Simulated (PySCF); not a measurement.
Polarisability and C₆ of At²⁺ (astatine, charge +2)

[Xe] 4f14 5d10 6s2 6p3, high-spin 4S determinant. Calculation: PySCF 2.14, in aug-cc-pwCVTZ-PP with ECP60MDF; a scalar-relativistic core potential. Coupled (time-dependent) response in atomic units; α is the mean over directions.

| method | mean α (bohr³) | C₆ (like pair) | S(−4) |
| --- | --- | --- | --- |
| UHF | 15.86 | 131.9 | 42.50 |
| PBE | 15.98 | 132.3 | 45.19 |
| PBE0 | 15.81 | 130.8 | 43.34 |

S(−4) is the Cauchy moment in α(ω) = α(0) + S(−4) ω² + …

α(iu) at PBE0:

```csv
u (hartree),α(iu) (bohr³)
0,15.81
0.0500,15.70
0.100,15.39
0.200,14.28
0.300,12.79
0.500,9.808
0.750,7.041
1.00,5.281
1.50,3.371
2.00,2.401
3.00,1.430
5.00,0.6772
```

A single London oscillator, α(iu) = α/(1 + u²/ω²), gives C₆ = (3/4) ω α². Matching the computed C₆ needs ω = 4 × 130.8 / (3 × 15.81²) = 0.698 hartree.

For an ion, C₆ is the dispersion term alone; charge-induced terms of lower order in 1/R come first.

Energies and moments cover only the electrons outside the core potential. Spin-orbit coupling, which splits the p, d and f shells strongly at this Z, is absent. Spin-orbit coupling is strong in this species (close to jj coupling), so the high-spin LS determinant is a model state, not a physical level.
